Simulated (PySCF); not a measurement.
Computed structure and properties of [Tl(NCO)2]+

System: [Tl(NCO)2]+ (singlet); start: template (C2v). Method: PySCF 2.14.0, RKS PBE, Tl def2-SVP with ECP60, N def2-SVP, C def2-SVP, O def2-SVP; non-relativistic Hamiltonian with scalar-relativistic core potentials where named; density fitting; no spin-orbit coupling.

Input of the relaxation:

```python
mol = gto.M(atom='''
Tl     0.00000     0.00000    -0.39895
N      1.92300    -0.00000     0.46165
C      3.01830    -0.00000     0.95185
O      4.10450    -0.00000     1.43795
N     -1.92300     0.00000     0.46165
C     -3.01830     0.00000     0.95185
O     -4.10450     0.00000     1.43795''',
    basis={'Tl': 'def2-SVP', 'N': 'def2-SVP', 'C': 'def2-SVP', 'O': 'def2-SVP'},
    ecp={'Tl': 'def2-SVP'},
    charge=1, spin=0)
mf = dft.RKS(mol, xc='PBE')
mf.grids.atom_grid = (50, 194)
mf = mf.density_fit()  # fitting sets: Tl def2-universal-JKFIT, N def2-universal-JKFIT, C def2-universal-JKFIT, O def2-universal-JKFIT
mf.conv_tol = 1e-08; mf.max_cycle = 55
mf.kernel(dm0)  # dm0: converged density of the start geometry
# quasi-Newton relaxation in Cartesian coordinates to a largest gradient under 0.00045 Eh/bohr, steps kept in the point group
```

Run from Python with OMP_NUM_THREADS=2; the lines above give its settings. Where DIIS fails, smearing, a level shift and second-order steps follow.
It took 100 s on 2 threads of Arm Neoverse V1, on a shared host, from the converged density of the start.

Course of the relaxation:

| step | energy above end (eV) | largest force component within the symmetry (eV/Å) |
| --- | --- | --- |
| 0 | 1.6358 | 3.521 |
| 1 | 1.2489 | 1.657 |
| 2 | 1.0432 | 1.891 |
| 3 | 0.8977 | 1.190 |
| 4 | 0.7334 | 1.737 |
| 5 | 0.5951 | 1.371 |
| 6 | 0.5026 | 2.108 |
| 7 | 0.4049 | 0.884 |
| 20 | 0.0005 | 0.125 |
| 21 | 0.0004 | 0.084 |
| 22 | 0.0003 | 0.041 |
| 23 | 0.0001 | 0.028 |
| 24 | 0.0000 | 0.016 |
| 25 | 0.0000 | 0.006 |
(The steps between are left out.)

Relaxed geometry (C2v):

```xyz
7

Tl    0.0000    0.0000    1.2191
N     2.0165    0.0000    1.5309
C     2.8751    0.0000    0.6192
O     3.7858    0.0000   -0.1076
N    -2.0165    0.0000    1.5309
C    -2.8751    0.0000    0.6192
O    -3.7858    0.0000   -0.1076
```

```tsv
contact	Å
Tl1–N2 (NCO)	2.040
Tl1–N5 (NCO)	2.040
```

On the finer grid (75, 302):

The HOMO is -12.54 eV, the LUMO is -10.25 eV and the dipole about the centre of mass is 1.04 D. The set of Mulliken populations of Tl1 outside the core potential is s 3.36, p 6.67, d 10.06 and the D3(BJ) dispersion energy (not in the energies) is -0.154 eV.

| atom | Mulliken (e) | Löwdin (e) | spin (e) |
| --- | --- | --- | --- |
| Tl1 | 0.91 | 0.85 | 0.00 |
| N2 | -0.26 | -0.16 | 0.00 |
| C3 | 0.25 | 0.15 | 0.00 |
| O4 | 0.05 | 0.08 | 0.00 |
| N5 | -0.26 | -0.16 | 0.00 |
| C6 | 0.25 | 0.15 | 0.00 |
| O7 | 0.05 | 0.08 | 0.00 |

On the grid (50, 194), as all that follows. Harmonic modes: a minimum within the noise of the softest modes; lowest -18 cm⁻¹ (negative: unstable), highest 2261 cm⁻¹, zero-point energy 0.666 eV.

Taking off one NCO (charge -1, singlet; the rest: singlet) in vacuum, both parts rigid, costs 16.37 eV; the small basis without counterpoise inflates it. Most of it is the attraction of opposite charges; other ways to part are cheaper, and one spin state was tried for the rest.

Rigid scan of NCO along the line from its metal:

(distance to N2 (Å), energy (eV)): (1.74, 1.254), (1.84, 0.461), (1.94, 0.096), (2.04, 0.000), (2.14, 0.067), (2.24, 0.226), (2.44, 0.653), (2.74, 1.278), (3.14, 1.879), (3.64, 2.309)

One start shape was tried, so this needn't be the lowest isomer.
